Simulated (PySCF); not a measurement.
Cartesian coordinates in Å; atom numbers follow the order of the lines, from 1:
```xyz
13

Zr    0.008   -0.004    0.001
C    -0.009   -0.005    2.227
O    -0.029   -0.005    3.399
C    -0.011   -0.001   -2.227
O    -0.025    0.005   -3.398
C     2.236   -0.004    0.005
O     3.408   -0.009    0.009
C    -2.220   -0.006    0.010
O    -3.391   -0.006    0.017
C     0.012    2.224    0.000
O     0.014    3.396    0.000
C     0.017   -2.233   -0.006
O     0.022   -3.404   -0.013
```

Total charge -2.

Geometry: PBE0-D3(BJ)/def2-SVP; GIAO absolute shieldings from PySCF, gas phase, scalar relativity only through the core potential, averaged over equivalent atoms.

At PBE0/pcSseg-1 (def2-TZVP on Zr) (244 basis functions, 120 s wall time on 1 thread of an AMD EPYC, shared host):
```
              atoms  σ (ppm)
C2/C4/C6/C8/C10/C12    -56.5
O3/O5/O7/O9/O11/O13    -88.9
```

Predict the values at B3LYP/pcSseg-1 (def2-TZVP on Zr) on the same geometry.

## Answers


```csv
atoms,σ at B3LYP/pcSseg-1 (def2-TZVP on Zr),change
C2/C4/C6/C8/C10/C12,-62.5,-6.0
O3/O5/O7/O9/O11/O13,-91.8,-2.9
```

The largest change is at C2/C4/C6/C8/C10/C12 (carbon bonded to O, Zr). Cost: 244 basis functions, 89 s wall time on 1 thread of an AMD EPYC, shared host.

Zr is described by an effective core potential, so it has no shielding of its own here; spin–orbit effects on the atoms bonded to it, which can be large, are absent, and the values of these neighbours are rough.
